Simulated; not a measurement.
Results at the PBE0-D4/def2-TZVP geometry: HOMO–LUMO gap (ωB97M-V/def2-TZVPP) 10.88 eV; HOMO energy (PBE/def2-TZVPP) -6.40 eV; LUMO energy (PBE/def2-TZVPP) -1.71 eV.

Each molecule was computed in one conformer, which needn't be the lowest.

**Question.** Which molecule gave them?
A. `BC1(C)[SiH2]C1=N`
B. `CSB(C)Br`
C. `BCC(C)O`
D. `BC=C(N)C=N`

**Answer.** B. The others give `BC1(C)[SiH2]C1=N`: 9.39, -5.78, -2.74; `BC=C(N)C=N`: 8.70, -5.84, -3.17; `BCC(C)O`: 11.15, -6.24, -2.13.

Wall-clock times of runs on species here: PBE0-D4/def2-TZVP relaxation (4 runs), 25 to 89 s each. They ran on 4 threads of various AMD EPYC, Arm Neoverse and Intel Xeon processors. Shared hosts; development build.
